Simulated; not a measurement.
Values are calculated unless marked as measured or tabulated.
At V, 81 electrons, occupied as [Hg] 6p1 (the NIST ground configuration). Level of theory: scalar-relativistic Kohn-Sham, r2SCAN, spin-polarised, spherical densities, finite nucleus; open shells are filled with parallel spins first (spin-orbit coupling, left out, can overturn this in heavy ions); meta-GGA in the generalised Kohn-Sham scheme; Fermi nuclear charge, rms radius 5.5391 fm (a radial shooting solver on a logarithmic mesh with Libxc functionals). Some entries of the table are withheld. Estimate them.

orbital  occ.  eigenvalue (eV)  <1/r> (bohr^-1)
1s up       1        -96014.98            107.2
1s down     1        -96014.93            107.2
2s up       1        -17474.21            25.23
2s down     1        -17474.21            25.23
2p up       3        -14869.99            21.86
2p down     3        -14869.97            21.86
3s up       1        -4308.548            9.353
3s down     1        -4308.535            9.353
3p up       3        -3566.688            8.382
3p down     3        -3566.669            8.382
3d up       5        -2841.942            7.832
3d down     5        -2841.923            7.832
4s up       1        -1054.905            4.038
4s down     1        -1054.868            4.038
4p up       3        -810.9513            3.615
4p down     3        -810.9132            3.615
4d up       5        -537.5879            3.256
4d down     5        -537.5440            3.256
4f up       7        -239.0857            2.882
4f down     7        -239.0354            2.882
5s up       1        -232.0321            1.734
5s down     1        -231.9139            1.733
5p up       3        -161.7170              (1)
5p down     3        -161.6375              (2)
5d up       5         -82.4233            1.181
5d down     5         -82.2429            1.184
6s up       1         -58.8402           0.7102
6s down     1         -57.4469           0.7219
6p up       1         -42.6084           0.5896
6p down     0         -40.7896           0.5970

Answer. 
(1) 5p up <1/r> (bohr^-1): 1.496
(2) 5p down <1/r> (bohr^-1): 1.496

Timing: the calculation behind this took 0.35 s (wall time) on one thread (processor not recorded).
